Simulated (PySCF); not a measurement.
# Trend along the halogens: MS molecules

PBE0 with triple-zeta basis sets in PySCF, for the lowest determinant that a PBE0 search found; no spin–orbit coupling. De refers to high-spin ground-configuration atoms. A positive dipole means M(−)S(+).

| M | basis | state (unpaired electrons) | Re (Å) | ωe (cm⁻¹) | De (eV) | μ (D) |
| --- | --- | --- | --- | --- | --- | --- |
| F | x2c-TZVPPall | doublet (π ↑) | 1.596 | 861 | 3.64 | 0.82 |
| I | x2c-TZVPPall | doublet (π ↑) | 2.302 | 418 | 2.50 | -1.06 |
| At | x2c-TZVPPall | doublet (π ↑) | 2.392 | 384 | 2.35 | -1.64 |

The shortest bond is that of SF (1.596 Å), the longest that of AtS (2.392 Å).

Down a group the atoms grow and get heavier, so bonds lengthen and wavenumbers fall; this series shows no clear exception.

These are scalar-relativistic numbers at best; spin–orbit coupling would shift them, the dissociation energy most. States were picked by a PBE0 search and need not be the measured ground states.
